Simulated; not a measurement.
Values are calculated unless marked as measured or tabulated.
Polarisability of neutral antimony, [Kr] 4d10 5s2 5p3, at imaginary frequency. Code: a radial shooting solver on a logarithmic mesh with Libxc functionals. Model: non-relativistic Kohn-Sham, PBE, spin-polarised, spherical densities, point nucleus; open shells are filled with parallel spins first (spin-orbit coupling, left out, can overturn this in heavy ions); relativity is left out, which matters for an element this heavy. Response by self-consistent Sternheimer equations with the Hartree and adiabatic LDA kernel.

w (hartree)  alpha1(iw) (bohr^3)
0.00266                    48.10
0.0143                     47.97
0.0360                     47.24
0.0697                     45.07
0.118                      40.55
0.186                      33.57
0.280                      25.27
0.413                      17.34
0.605                      11.02
0.892                      6.618
1.35                       3.824
2.12                       2.096
3.59                       1.006
6.94                      0.3616
17.5                     0.07854

Static values: alpha1 = 48.11 bohr^3 (7.129 angstrom^3; uncoupled 75.44). C6 = 533.3, triple-dipole C9 = 18200 atomic units. One-pole (London) frequency 4 C6 / (3 alpha1^2) = 0.307 hartree, against 0.203 for minus the highest occupied eigenvalue. Recommended static value: 43 bohr^3 (Schwerdtfeger and Nagle, 2023 table).

Timing: the run behind this took 1.6 s (wall time) on one thread (processor not recorded).
